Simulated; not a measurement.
The numbers below are computed, except where a source is named.
Kinetic energies: the exact non-interacting value of the Kohn-Sham orbitals and orbital-free approximations, as 100 (|E| - |E exact|)/|E exact|, negative where the magnitude is too small. Species: N [He] 2s2 2p3; Ti4+ [Ar]; Tl+ [Hg]. Code: a radial shooting solver on a logarithmic mesh with Libxc functionals. Model: non-relativistic Kohn-Sham, exchange-only B88, spin-polarised, spherical densities, point nucleus. Every spin shell is full or empty, so the densities are truly spherical. Functionals are evaluated on that one density, not self-consistently.

functional	N	Ti4+	Tl+
exact (hartree)	54.4009	845.172	18961.8
Thomas-Fermi	-9.19	-6.87	-4.60
von Weizsacker	-19.03	-44.63	-64.75
TF + vW	+71.78	+48.50	+30.65
TF + vW/9	-0.19	-0.71	-0.68
LC94	+0.10	+0.02	+0.02
APBEK	+0.18	+0.13	+0.05
revAPBEK	+0.82	+0.43	+0.18
Pearson	-3.19	-1.41	-0.83
LKT	+44.89	+27.10	+15.83
PG1	+37.95	+21.73	+12.34
DePristo-Kress	-0.75	-0.03	-0.20
Ernzerhof	+1.25	-0.20	-0.47

Time and hardware: 3 timed runs behind this needed 0.15 to 0.43 s of wall time each, on one thread (processor not recorded).
